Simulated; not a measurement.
Polarisability of the fermium ion Fm2+, [Rn] 5f12, at imaginary frequency. All-electron calculation, scalar-relativistic Kohn-Sham, LDA (Slater exchange, Perdew-Wang correlation), spin-unpolarised, spherical densities, finite nucleus; Fermi nuclear charge, rms radius 5.89 fm (estimated from 0.836 A^(1/3) + 0.57 fm). Program: a radial shooting solver on a logarithmic mesh with Libxc functionals. Response by self-consistent Sternheimer equations with the Hartree and adiabatic LDA kernel, the relativistic mass of each level held fixed and spin-orbit coupling left out.

w (hartree)  alpha1(iw) (bohr^3)
0.00266                    9.843
0.0143                     9.835
0.0360                     9.793
0.0697                     9.665
0.118                      9.373
0.186                      8.857
0.280                      8.129
0.413                      7.259
0.605                      6.273
0.892                      5.122
1.35                       3.804
2.12                       2.463
3.59                       1.319
6.94                      0.5206
17.5                      0.1177

Static values: alpha1 = 9.843 bohr^3 (1.459 angstrom^3; uncoupled 24.30). C6 = 70.54, triple-dipole C9 = 443.2 atomic units. One-pole (London) frequency 4 C6 / (3 alpha1^2) = 0.971 hartree, against 0.734 for minus the highest occupied eigenvalue.

The calculation behind this needed 2 s of wall time on one thread (processor not recorded).
